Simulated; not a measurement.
Values are calculated unless marked as measured or tabulated.
Q: Code: a radial shooting solver on a logarithmic mesh with Libxc functionals. Model: scalar-relativistic Kohn-Sham, LDA (Slater exchange, Perdew-Wang correlation), spin-polarised, spherical densities, finite nucleus; open shells are filled with parallel spins first (spin-orbit coupling, left out, can overturn this in heavy ions); Fermi nuclear charge, rms radius of each element as measured or else 0.836 A^(1/3) + 0.57 fm. Response by self-consistent Sternheimer equations with the Hartree and adiabatic LDA kernel, the relativistic mass of each level held fixed and spin-orbit coupling left out. For heavy and open-shell atoms this level of theory can miss by tens of per cent. Rank Cm4+, Cm, Cm+, Cm5+, Cm3+, Cm2+, Cm6+ (NIST ground configurations) by static dipole polarisability, largest first.

A: Cm 127.2, Cm+ 63.44, Cm2+ 13.25, Cm3+ 8.450, Cm4+ 6.444, Cm5+ 5.217, Cm6+ 4.371 bohr^3.

Cost: 7 timed runs behind this needed 1.5 to 2 s of wall time each (median 1.6 s), on one thread (processor not recorded).
